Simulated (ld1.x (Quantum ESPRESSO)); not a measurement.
**PBE RRKJ dataset for B, non-relativistic all-electron reference.**

```json
{"Element": "B (Z = 5)", "Generator": "ld1.x (Quantum ESPRESSO) 7.5", "Type": "norm-conserving RRKJ (Kleinman–Bylander form)", "Functional": "PBE", "Relativity": "non-relativistic", "Frozen core": "[He]", "Valence charge": "3", "Reference configuration": "2s2 2p1", "Partial waves": "2s (bound): rc 1.70 bohr; 3d channel at -0.1 Ry: rc 3.35 bohr; 2p (bound): rc 3.75 bohr", "Local potential": "the p channel", "Core correction": "none"}
```

All-electron outer shells of the reference configuration (PBE, non-relativistic, ld1.x):

```json
{"shell": "2s", "level (eV)": "-9.44", "outermost node (bohr)": "0.46", "outermost maximum (bohr)": "1.52"}
{"shell": "2p", "level (eV)": "-3.61", "outermost node (bohr)": "–", "outermost maximum (bohr)": "1.57"}
```

What the tests gave:

| Quantity | Value |
| --- | --- |
| Cutoffs needed | 25 Ry and 35 Ry (the cutoffs (Ry, on a coarse ladder) from which the occupation-weighted sum of valence levels, in a spherical-Bessel basis at the reference potential, stays within 10 and 1 mRy of its value at 400 Ry) |
| Ghost test | no extra level below or beside the all-electron valence levels (s, d, p, f tested) (spherical-Bessel basis up to 400 Ry, 20 bohr box) |
| Largest excitation error | +532 meV (all-electron minus pseudo) for 2s1 2p0, out of 7 test configurations |

Generation and tests took about 1.6 s on one core of a shared server CPU.
